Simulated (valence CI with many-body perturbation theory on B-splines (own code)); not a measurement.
Which ion has this spectrum?

A relativistic CI+MBPT calculation for an atom or ion with 33 electrons gives these levels (eV):

```
  J  Parity       E     g
3/2     odd     0.0  1.32
3/2    even   323.7  0.78
5/2    even   558.5  1.19
5/2     odd   899.1  0.84
7/2     odd   975.6  1.13
3/2     odd  1299.3  1.45
5/2     odd  1308.1  1.18
1/2     odd  1321.7  0.64
5/2    even  1524.8  1.45
1/2    even  1554.1  1.99
3/2    even  1555.4  1.18
5/2    even  1619.8  0.96
3/2    even  1622.0  0.88
1/2    even  1622.3  0.19
```

The energies are calculated, and their last digits are not significant.

Question: Which is it?
A. Og85+
B. Mc82+
C. Ts84+
D. Lv83+

Answer: A. Og85+, ground level (4s^2 4p1/2^2 4p3/2) J=3/2.

A run of the calculation behind this took 4.3 min of wall time on one thread of Arm Neoverse V1. The host was shared, so the time is rough.
